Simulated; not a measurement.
Hf+, 71 electrons, occupied as [Xe] 4f14 5d1 6s2. Calculated with a radial shooting solver on a logarithmic mesh with Libxc functionals: scalar-relativistic Kohn-Sham, BLYP, spin-unpolarised, spherical densities, finite nucleus; Fermi nuclear charge, rms radius 5.347 fm.

Local quantities along the radius. ELF = 1/(1 + alpha^2) is the electron localisation function; alpha = (tau - tau_W)/tau_unif compares the Pauli kinetic energy density with that of the uniform gas. tau is taken from the large components.

r (bohr)	ELF	alpha
0.0009448	0.999	0.02329
0.0011	0.999	0.02383
0.00128	0.999	0.02458
0.001491	0.999	0.02557
0.001735	0.999	0.02687
0.00202	0.999	0.02855
0.002352	0.999	0.03071
0.002738	0.999	0.03351
0.003187	0.999	0.03714
0.003711	0.998	0.04192
0.00432	0.998	0.04827
0.005029	0.997	0.05687
0.005854	0.995	0.06875
0.006815	0.993	0.08555
0.007934	0.988	0.1099
0.009237	0.979	0.1463
0.01075	0.961	0.2019
0.01252	0.923	0.2888
0.01457	0.847	0.4252
0.01697	0.714	0.6328
0.01975	0.542	0.9191
0.02299	0.398	1.230
0.02677	0.332	1.417
0.03116	0.355	1.348
0.03628	0.457	1.089
0.04223	0.597	0.8217
0.04916	0.704	0.6486
0.05724	0.743	0.5880
0.06663	0.705	0.6471
0.07757	0.578	0.8541
0.0903	0.415	1.188
0.1051	0.343	1.385
0.1224	0.418	1.181
0.1425	0.586	0.8405
0.1659	0.708	0.6424
0.1931	0.716	0.6295
0.2248	0.574	0.8611
0.2617	0.332	1.419
0.3047	0.264	1.670
0.3547	0.435	1.139
0.4129	0.646	0.7404
0.4807	0.713	0.6351
0.5596	0.664	0.7119
0.6514	0.528	0.9449
0.7584	0.388	1.255
0.8829	0.354	1.352
1.028	0.433	1.144
1.197	0.534	0.9345
1.393	0.548	0.9079
1.622	0.440	1.128
1.888	0.270	1.643
2.198	0.180	2.131
2.559	0.218	1.895
2.979	0.394	1.240
3.467	0.609	0.8005
4.037	0.710	0.6388
4.699	0.681	0.6841
5.471	0.512	0.9756
6.369	0.233	1.813
7.414	0.050	4.365
8.632	0.005	13.76

On this mesh the ELF has minima near r = 0.027, 0.11, 0.30, 0.88, 2.2 bohr, which separate the shells, and maxima near 0.057 (0.74), 0.19 (0.72), 0.48 (0.71), 1.4 (0.55), 4.0 (0.71).

The run behind this took 0.19 s of wall time on one thread (processor not recorded).
